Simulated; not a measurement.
Reactions of CH$_{5}$B$_{2}$F (`BCBF`).

Calculated with an electronic-structure code (gas phase, PBE0-D4/def2-TZVP geometries, no zero-point term in ΔE). CBS: MP2 limit from def2 TZ/QZ plus the TZ coupled-cluster correction, frozen cores. This one scheme is used for every species. Functionals use def2-TZVPP. For As, Br, Ge, Se outer-core shells are correlated without core-valence functions, which leaves a few kJ/mol of doubt a bond. Scalar relativity is left out up to krypton. Each species was taken in one conformer, which may not be the lowest.

| reaction | r2SCAN-D4 (eV) | CCSD/CBS(def2) (eV) | CCSD(T)/CBS(def2) (eV) |
| --- | --- | --- | --- |
| `BCBF` + H–F → `FBCF` + BH₃ | 1.35 | 1.38 | 1.41 |
| `BCBF` + `[SiH3]Cl` → `FB[SiH2]Cl` + `BC` | 0.56 | 0.56 | 0.56 |
| `BCBF` + HBr → `BBr` + `CBF` | -0.75 | -0.77 | -0.78 |
| `BCBF` + `CNCF` → `BN(C)CF` + `CBF` | -1.32 | -1.34 | -1.36 |
| `BCBF` + `[NH2][GeH2][OH]` → `[NH2][GeH2][O]BF` + `BC` | -1.48 | -1.48 | -1.47 |
| `BCBF` + `FC1N[SiH2]1` → `BN1[SiH2]C1F` + `CBF` | -1.22 | -1.22 | -1.23 |
| `BCBF` + `[SiH3]CS` → `BCSC[SiH3]` + `BF` | 0.82 | 0.76 | 0.74 |
| `BCBF` + `[SiH3]C[AsH2]` → `B[AsH]C[SiH3]` + `CBF` | -0.11 | -0.11 | -0.13 |
| `BCBF` + `O[SiH2]S` → `O[SiH2]SBF` + `BC` | -0.57 | -0.52 | -0.54 |
| `BCBF` + H₂Se → `FB[SeH]` + `BC` | -0.52 | -0.50 | -0.51 |

Largest T1 diagnostic: 0.014, for `BN1[SiH2]C1F`.

Wall times of runs on species here (2 to 14 atoms): PBE0-D4/def2-TZVPP single point (25 runs), 0.15 to 5.5 s each; PBE0-D4/def2-TZVP vibrational analysis (20 runs), 1.2 s to 3.5 min each. They ran on 2 to 4 threads of various AMD EPYC, Arm Neoverse and Intel Xeon processors (where recorded). Some hosts were shared, and the program was a development build.
